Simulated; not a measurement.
Reactions of B2H6OSi (`B[SiH](B)O`).

Calculated with an electronic-structure code (gas phase, PBE0-D4/def2-TZVP geometries, no zero-point term in ΔE). CCSD(T)/CBS adds triple-zeta CCSD(T) − MP2 to the extrapolated MP2 energy (def2 sets, frozen cores). This one scheme is used for every species. Double bonds are as drawn, so ΔE can hold a change between cis and trans. Functionals use def2-TZVPP. For Ge, Se outer-core shells are correlated without core-valence functions, which leaves a few kJ/mol of doubt a bond. Scalar relativity is left out up to krypton. One conformer a species, not always the lowest. Close contacts that the SMILES don't draw, and that count in the energies: O···B 1.66 Å in `BC(C)(C)O`.

```csv
reaction,MP2/CBS(def2) (eV),PBE0-D4 (eV),CCSD(T)/CBS(def2) (eV)
`B[SiH](B)O` + `[OH][GeH3]` → `B[O][GeH3]` + `B[SiH2]O`,-1.77,-1.62,-1.71
`B[SiH](B)O` + `NC(F)=[Se]` → `B[SiH](B)F` + `NC(O)=[Se]`,-0.99,-0.95,-0.97
`B[SiH](B)O` + `OC(F)[SiH3]` → `BC(O)[SiH3]` + `B[SiH](O)F`,-2.72,-2.41,-2.54
`B[SiH](B)O` + `N[SiH3]` → `BN[SiH3]` + `B[SiH2]O`,-1.72,-1.59,-1.66
`B[SiH](B)O` + `CC(C)(O)F` → `BC(C)(C)O` + `B[SiH](O)F`,-2.33,-1.98,-2.12
`B[SiH](B)O` + `O[Si](F)(F)F` → `B[SiH](O)F` + `B[Si](O)(F)F`,0.05,0.11,0.08
`B[SiH](B)O` + `[SiH3][SeH]` → `B[SiH](O)[SiH3]` + `B[SeH]`,-0.58,-0.64,-0.58
`B[SiH](B)O` + `CC/C=C/[SiH3]` → `B/C=C/CC` + `B[SiH](O)[SiH3]`,-0.55,-0.62,-0.53
`B[SiH](B)O` + `FC[CH](Cl)[GeH3]` → `B[SiH](B)CF` + `O[CH](Cl)[GeH3]`,1.73,1.50,1.64
`B[SiH](B)O` + `[CH3][AlH][AlH][F]` → `[BH2][AlH][AlH][CH3]` + `B[SiH](O)F`,0.53,0.48,0.49
```

Largest T1 diagnostic: 0.015, for `NC(F)=[Se]`.

Wall times of runs on species here (5 to 15 atoms): PBE0-D4/def2-TZVPP single point (26 runs), 0.4 to 19 s each; PBE0-D4/def2-TZVP vibrational analysis (22 runs), 11 s to 7 min each. They ran on 2 to 4 threads of various AMD EPYC, Arm Neoverse and Intel Xeon processors (where recorded). Some hosts were shared, and the program was a development build.
